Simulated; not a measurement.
Am2+, 93 electrons, occupied as [Rn] 5f6.5 6d0.5 (fractional occupations, a model configuration). Calculated with a radial shooting solver on a logarithmic mesh with Libxc functionals: scalar-relativistic Kohn-Sham, r2SCAN, spin-polarised, spherical densities, finite nucleus; open shells are filled with parallel spins first (spin-orbit coupling, left out, can overturn this in heavy ions); meta-GGA in the generalised Kohn-Sham scheme; Fermi nuclear charge, rms radius 5.9048 fm.

Normalised radial functions P(r) = r R(r), r in bohr:

```
   r/bohr * 6p up, o 7s up, + 6d up (the largest magnitude, 0.899, reaches the edge; | marks zero, & curves that meet)
 0.002986                             &o
 0.004112                             +*o
 0.005618                             +*o
 0.007675                             +o*
  0.01057                             +o*
  0.01444                             &   *
  0.01973                            o|+   *
  0.02717                           o |+   *
  0.03711                           o | + *
   0.0507                            o| *+
  0.06982                          *  |o  +
  0.09539                      *      |  o+
   0.1303                        *    | &
   0.1795                          +o |  *
   0.2452                       +o    |         *
   0.3349                         +   o   *
   0.4613                   *         |   + o
   0.6302               *             |   o    +
   0.8609                       o     | *  +
    1.186                   o  +      |                     *
     1.62            +                o                          *
    2.213        +                    |            o    *
    3.047            +                |      *           o
    4.163                    +        | *            o
    5.687                          +  *     o
    7.832                            +*o
     10.7                             &
```

6p up: eigenvalue -39.540 eV, 4 radial nodes at r = 0.0570, 0.162, 0.371, 0.836 bohr, <r> = 1.70 bohr, 90 % of the charge inside 2.45 bohr. 7s up (empty): eigenvalue -14.981 eV, 6 radial nodes at r = 0.0145, 0.0600, 0.154, 0.337, 0.713, 1.63 bohr, <r> = 3.38 bohr, 90 % of the charge inside 4.83 bohr. 6d up: eigenvalue -14.073 eV, 3 radial nodes at r = 0.148, 0.393, 1.00 bohr, <r> = 2.62 bohr, 90 % of the charge inside 3.95 bohr.

Cost: the run behind this took 0.41 s of wall time on one thread (processor not recorded).
